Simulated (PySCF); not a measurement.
B(H)(F)2(HOMe) (CH₅BF₂O), SMILES CO.FBF (of its parts, which are bonded in the computed structure), neutral, multiplicity 1.

Coordinates come from a PBE-D3(BJ)/def2-SVP optimisation. The structure was generated by enumeration; whether it is a known compound was not checked.

Computed with PBE-D3(BJ)/def2-SVP (PySCF).

Harmonic, unscaled wavenumbers; measured fundamentals usually lie a few per cent lower.

```csv
mode,ν (cm⁻¹),IR (km/mol),moving atoms (share of kinetic energy)
1,63,2.4,"F 37 %, H 26 %, C 25 %, O 12 %"
2,148,1.7,H 90 %
3,181,0.9,"C 39 %, F 29 %, H 22 %, O 9 %"
4,299,25.5,"F 48 %, O 24 %, H 21 %"
5,333,60.9,"O 61 %, F 14 %, B 13 %, H 12 %"
6,461,62.7,"F 51 %, B 37 %, H 9 %"
7,573,31.1,"F 36 %, B 32 %, H 21 %, O 11 %"
8,631,102.9,"H 67 %, F 15 %, O 12 %"
9,955,197.3,"C 36 %, H 31 %, O 26 %"
10,1027,18.3,"H 43 %, B 28 %, F 27 %"
11,1034,22.7,"H 67 %, F 12 %, B 9 %"
12,1041,41.0,"H 78 %, F 9 %"
13,1107,98.3,"H 42 %, B 27 %, O 15 %, F 10 %"
14,1132,6.9,"H 75 %, C 18 %"
15,1280,184.5,"H 45 %, B 34 %"
16,1313,145.1,"H 53 %, B 30 %"
17,1396,2.2,"H 88 %, C 10 %"
18,1413,1.4,H 94 %
19,1434,11.8,H 97 %
20,2500,235.2,"H 91 %, B 9 %"
21,2988,21.6,H 98 %
22,3091,9.1,"H 90 %, C 10 %"
23,3126,0.6,"H 90 %, C 10 %"
24,3681,79.5,H 94 %
```
